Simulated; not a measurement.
Input (r2SCAN0/def2-TZVPD):

Input:
```yaml
crystal:
  periodic: [false, false, false]
  atoms:
    - {symbol: Ti, position_ang: [0.01147195, -0.04122247, -0.01974891]}
    - {symbol: O, position_ang: [1.49035328, -0.56621746, -0.35595347]}
    - {symbol: F, position_ang: [-0.58342771, -0.37305303, 1.64547716]}
    - {symbol: F, position_ang: [-0.76937331, 0.97712347, -1.28079896]}
basis:
  gaussian:
    orbitals: def2-TZVPD
hamiltonian:
  xc: {name: r2SCAN0}
output: {forces: true}
```

End of the output:

```
mean field: 0.76 GiB planned
mean field evaluation 1: about -30584.3290 eV, gradient 9.1e1 eV
mean field evaluation 2: about -30239.8063 eV, gradient 4.5e2 eV
mean field evaluation 4: about -30597.6916 eV, gradient 1.4e1 eV
mean field evaluation 8: about -30598.0117 eV, gradient 2.1e-1 eV
mean field evaluation 16: about -30598.1487 eV, gradient 4.1e-4 eV
mean field -30598.14866940 eV, -1124.4612234305 hartree, gradient 5.6e-5 eV, S^2 0.000000; 0 other end points of the search recorded, 0 dependent functions left out
the calculation of the forces begins
reference -30598.14868751 eV, -1124.4612240958 hartree; 24, 24 occupied and 144, 144 virtual orbitals, 1068 factors
Total energy: -30598.14868751 eV, -1124.4612240958 hartree
Atom 0 at     0.011472    -0.041222    -0.019749 Å, force     0.555597    -0.146234    -0.102776 eV/Å
Atom 1 at     1.490353    -0.566217    -0.355953 Å, force    -0.874603     0.308874     0.198089 eV/Å
Atom 2 at    -0.583428    -0.373053     1.645477 Å, force     0.138088     0.074176    -0.384668 eV/Å
Atom 3 at    -0.769373     0.977123    -1.280799 Å, force     0.180918    -0.236816     0.289355 eV/Å
Dipole moment:    -0.272272    -0.013473     0.011085 e Å
```
